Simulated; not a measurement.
`CO[SiH](F)C#N` + HCl → `CO[SiH](Cl)C#N` + H–F  (ligand exchange at the Si–F bond)

Gas-phase electronic energies from the program, PBE0-D4/def2-TZVP geometries. CBS: MP2 limit from def2 TZ/QZ plus the TZ coupled-cluster correction, frozen cores. This one scheme is used for every species. Functionals use def2-TZVPP. HSE06 is defined as in plane-wave codes. Each species was taken in one conformer, which may not be the lowest.

`CO[SiH](F)C#N`:

```xyz
10

C     0.410    1.456   -0.439
O    -0.699    0.574   -0.481
Si   -0.899   -0.796    0.333
F    -1.073   -0.564    1.891
C     0.640   -1.815    0.174
N     1.604   -2.429    0.032
H     0.339    2.121   -1.298
H     1.354    0.906   -0.492
H     0.390    2.051    0.477
H    -2.067   -1.505   -0.197
```

HCl:

```xyz
2

Cl   -0.412   -0.312    0.376
H     0.412    0.312   -0.376
```

`CO[SiH](Cl)C#N`:

Cartesian coordinates in Å:
```
C 1.081 -0.628 0.974
O -0.233 -0.096 1.012
Si -0.958 0.738 -0.161
Cl 0.010 2.473 -0.608
C -0.924 -0.263 -1.718
N -0.894 -0.915 -2.667
H 1.224 -1.217 1.879
H 1.822 0.175 0.948
H 1.217 -1.274 0.102
H -2.344 1.008 0.239
```

H–F:

Z-matrix (Å, degrees):
```
F
H 1 0.920
```

**Question.** Is it downhill or uphill in electronic energy at CCSD(T)/CBS, and by how much? (An estimate is asked.)

**Answer.** The calculation gave: Uphill: ΔE = +44.5 kJ/mol.

**Question.** What do these levels give: HSE06-D4, HF/def2-SVP, CCSD/def2-SVP, SCS-MP2/def2-TZVPP, HF/def2-QZVPP, HF/CBS(def2)? (An estimate is asked.)

**Answer.** The program gave: HSE06-D4 38.3, HF/def2-SVP 52.1, CCSD/def2-SVP 49.0, SCS-MP2/def2-TZVPP 48.8, HF/def2-QZVPP 64.4, HF/CBS(def2) 64.7 kJ/mol.

Largest T1 diagnostic among the species: 0.013.

Leaving LDA and LC-ωPBE aside and taking each functional with its dispersion term where it has one, the values, not all of them listed here, spread over 20.0 kJ/mol, from revPBE-D4 to CAM-B3LYP-D4. At CCSD(T), def2-SVP lies +3.1 kJ/mol from the extrapolated value and def2-TZVPP +4.2 kJ/mol.

Wall times of runs on species here (2 to 10 atoms): CCSD(T)/def2-QZVPP single point (2 runs), 0.75 to 0.95 s each on 2 threads; PBE-D4/def2-TZVPP single point (4 runs), 0.2 to 2.9 s each on 2 to 4 threads; CAM-B3LYP-D4/def2-TZVPP single point (4 runs), 0.2 to 4.3 s each on 2 to 4 threads; CCSD(T)/def2-SVP single point (4 runs), 0.1 to 7.5 s each on 2 to 4 threads; MP2/def2-QZVPP single point (2 runs), 24 to 25 s each on 4 threads; CCSD(T)/def2-TZVPP single point (4 runs), 0.25 s to 3.8 min each on 2 to 4 threads. The processor was Arm Neoverse V1 (where recorded). Some hosts were shared with other jobs. The program was a development build.
